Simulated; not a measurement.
Species: C8H7Ga, SMILES `[CH]1=Cc2cccc[c]2[GaH]1` (charge 0, multiplicity 1).

Q: Give a relaxed geometry from PBE0-D3(BJ)/def2-SVP.

A: the end point of this relaxation (outside a Z-matrix the atoms follow the SMILES, hydrogens last).
Cartesian coordinates (Å) in one orientation:
```xyz
16

C     -2.643    -0.641    -0.167
C     -1.474    -1.230    -0.500
C     -0.183    -0.541    -0.243
C      1.049    -1.105    -0.566
C      2.230    -0.402    -0.297
C      2.177     0.857     0.291
C      0.937     1.425     0.617
C     -0.245     0.741     0.357
Ga    -2.168     1.095     0.617
H     -3.592    -1.147    -0.357
H     -1.422    -2.224    -0.965
H      1.094    -2.095    -1.030
H      3.196    -0.846    -0.552
H      3.102     1.402     0.499
H      0.912     2.417     1.080
H     -2.969     2.293     1.214
```
